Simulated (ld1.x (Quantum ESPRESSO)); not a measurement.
## Building the PAW potential for No (Z = 102) (PBE, non-relativistic).

```
Element                 : nobelium
Generator               : ld1.x (Quantum ESPRESSO) 7.5
Type                    : PAW
Functional              : PBE
Relativity              : non-relativistic
Frozen core             : [Xe] 4f14
Valence charge          : 34
Reference configuration : 5d10 5f14 6s2 6p6 6d0 7s1.5 7p0 (charge +0.5)
Partial waves           : 6s (bound): rcut 2.30, rcutus 2.50 bohr; 7s (bound): rcut 2.30, rcutus 2.50 bohr; 6p (bound): rcut 2.20, rcutus 2.55 bohr; 7p (bound, empty): rcut 2.20, rcutus 2.55 bohr; 5d (bound): rcut 1.05, rcutus 1.40 bohr; 6d (bound, empty): rcut 1.05, rcutus 1.40 bohr; 5f (bound): rcut 0.70, rcutus 0.85 bohr; 5f channel at -1 Ry: rcut 0.70, rcutus 0.85 bohr
Local potential         : all-electron potential smoothed inside 0.95 bohr (lloc = -2)
Core correction         : Bessel-smoothed model core, default radius (core density twice the valence density)
Augmentation charge     : PSQ, inside the norm-conserving radii
```

Poles of the logarithmic derivatives, all-electron (AE) and pseudo (PS). s: poles at -3.0, 4.1 (AE) and -3.0, 4.9 (PS) Ry. p: poles at -1.6 (AE) and -1.6 (PS) Ry. d: poles at 0.8 (AE) and 0.8 (PS) Ry. f: poles at -1.3, 4.1 (AE) and -1.3, 4.3 (PS) Ry. Test radius 2.73 bohr.

- Configuration tests: test run stopped at test 7 of 7 (problems with find_qi), 2 before it not solved
- Lowest eigenvalue of the overlap operator: -0.28 (p channel); it is negative, so in a basis up to 400 Ry S is not positive definite and the file is unfit for use
- Density cutoff estimated by the generator: 1121 Ry

The ghost test of this file was not conclusive. Its overlap operator is not positive definite in a basis up to 400 Ry (lowest eigenvalue s -0.04, p -0.28), so the file is unfit for use: the generalised eigenproblem breaks down once the basis is large enough, and its test numbers describe a broken file.

The run behind this took 2.8 s of wall time on one thread (processor not recorded).
